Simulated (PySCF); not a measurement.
Isomers of C8H8F2O, mass 158.054 u with the commonest isotopes. Level of theory: PySCF 2.14.0, PBE0-D3(BJ)/def2-SVP geometry optimisation, gas phase. One conformer each, none proved a minimum here; rigid rotors.

Question: Order these by rotational constant B, smallest first.
A. `[CH2:1]=[C:2]([CH3:3])[C@@:4]1([F:5])[CH2:6][C:7](=[O:8])[CH:9]=[C:10]1[F:11]` with C1–C2–C4–F5 -5°
B. `[F:1][CH:2]([F:3])[O:4][C:5]1=[CH:6][CH:7]=[CH:8][C:9]12[CH2:10][CH2:11]2` with F1–C2–O4–C5 74°, C2–O4–C5–C6 -15°
C. `[CH2:1]=[C:2]1[CH:3]=[C:4]([CH2:5][O:6][CH3:7])[C:8]([F:9])=[C:10]1[F:11]` with C3–C4–C5–O6 -1°, C4–C5–O6–C7 179°

Answer: C (652.8 MHz), B (787.6 MHz), A (918.5 MHz).

Question: Order these by radius of gyration √(Σ m r²/M), smallest first.
A. `[CH2:1]=[C:2]([CH3:3])[C@@:4]1([F:5])[CH2:6][C:7](=[O:8])[CH:9]=[C:10]1[F:11]` with C1–C2–C4–F5 -5°
B. `[CH2:1]=[C:2]1[CH:3]=[C:4]([CH2:5][O:6][CH3:7])[C:8]([F:9])=[C:10]1[F:11]` with C3–C4–C5–O6 -1°, C4–C5–O6–C7 179°
C. `[F:1][CH:2]([F:3])[O:4][C:5]1=[CH:6][CH:7]=[CH:8][C:9]12[CH2:10][CH2:11]2` with F1–C2–O4–C5 74°, C2–O4–C5–C6 -15°

Answer: A (2.157 Å), C (2.332 Å), B (2.539 Å).

Question: Order these by dipole moment, smallest first.
A. `[CH2:1]=[C:2]1[CH:3]=[C:4]([CH2:5][O:6][CH3:7])[C:8]([F:9])=[C:10]1[F:11]` with C3–C4–C5–O6 -1°, C4–C5–O6–C7 179°
B. `[CH2:1]=[C:2]([CH3:3])[C@@:4]1([F:5])[CH2:6][C:7](=[O:8])[CH:9]=[C:10]1[F:11]` with C1–C2–C4–F5 -5°
C. `[F:1][CH:2]([F:3])[O:4][C:5]1=[CH:6][CH:7]=[CH:8][C:9]12[CH2:10][CH2:11]2` with F1–C2–O4–C5 74°, C2–O4–C5–C6 -15°

Answer: C (1.86 D), A (2.00 D), B (2.16 D).

```
                    SMILES  point group  Ia (u·Å²)  Ib (u·Å²)  Ic (u·Å²)      κ  μa (D)  μb (D)  μc (D)
       FC(F)OC1=CC=CC12CC2           C1     252.03     641.69     825.00  -0.75    1.53    0.20    1.03
      C=C1C=C(COC)C(F)=C1F           Cs     247.68     774.17    1015.44  -0.80    1.71    1.04    0.03
C=C(C)[C@@]1(F)CC(=O)C=C1F           C1     314.36     550.25     605.79  -0.78    1.87    0.28    1.04
```

Run times: 3 timed runs behind this (PBE0-D3(BJ)/def2-SVP geometry optimisation; inputs of 19 atoms) took 2 to 5 min of wall time each, on one thread of Intel Xeon 6975P-C (where recorded). Some hosts were shared with other jobs, which can slow a run.
